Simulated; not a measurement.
`[CH3][Ti]([CH3])([Cl])[Cl]` and `[CH3][Ti]([OH])([Cl])[Cl]` differ in one atom or group.

PBE0-D4/def2-TZVP geometries, multiplicity 1. Each molecule was computed in one conformer, which needn't be the lowest.

Scalar relativity is left out up to krypton.

| property | `[CH3][Ti]([CH3])([Cl])[Cl]` |
| --- | --- |
| LUMO energy (B3LYP/def2-TZVPP) / eV | -2.79 |
| LUMO energy (PBE/def2-TZVPP) / eV | -3.67 |
| ideal-gas entropy at 298 K and 1 bar (rigid rotor, harmonic PBE0-D4/def2-TZVP) / J/(mol·K) | 398 |
| HOMO energy (ωB97M-V/def2-TZVPP) / eV | -10.83 |
| size of the dipole moment (PBE/def2-TZVPP) / D | 1.72 |
| HOMO–LUMO gap (PBE0/def2-TZVPP) / eV | 5.97 |

Task: What does the change do to each property? (An estimate is asked.)

Result: Computed: 
| property | `[CH3][Ti]([OH])([Cl])[Cl]` | shift |
| --- | --- | --- |
| LUMO energy (B3LYP/def2-TZVPP) / eV | -2.75 | 0.04 |
| LUMO energy (PBE/def2-TZVPP) / eV | -3.52 | 0.15 |
| ideal-gas entropy at 298 K and 1 bar (rigid rotor, harmonic PBE0-D4/def2-TZVP) / J/(mol·K) | 394 | -4 |
| HOMO energy (ωB97M-V/def2-TZVPP) / eV | -10.87 | -0.04 |
| size of the dipole moment (PBE/def2-TZVPP) / D | 2.33 | 0.61 |
| HOMO–LUMO gap (PBE0/def2-TZVPP) / eV | 6.00 | 0.03 |

The zero-point energy changes by -56.3 kJ/mol with -6 modes. Dipoles are sizes alone; their direction can turn.

B3LYP here is the variant with VWN-RPA as its local correlation; programs differ in this.

Wall times of runs on species here (9 to 11 atoms): PBE0-D4/def2-TZVPP single point (2 runs), 3 to 3.4 s each; B97M-V/def2-TZVPP single point (2 runs), 7 to 7.5 s each; PBE0-D4/def2-TZVP relaxation (2 runs), 22 to 29 s each; PBE0-D4/def2-TZVP vibrational analysis (2 runs), 1.9 to 2.2 min each. They ran on 4 threads of Intel Xeon 6975P-C or Intel Xeon Platinum 8488C. The hosts were shared, and the program was a development build.
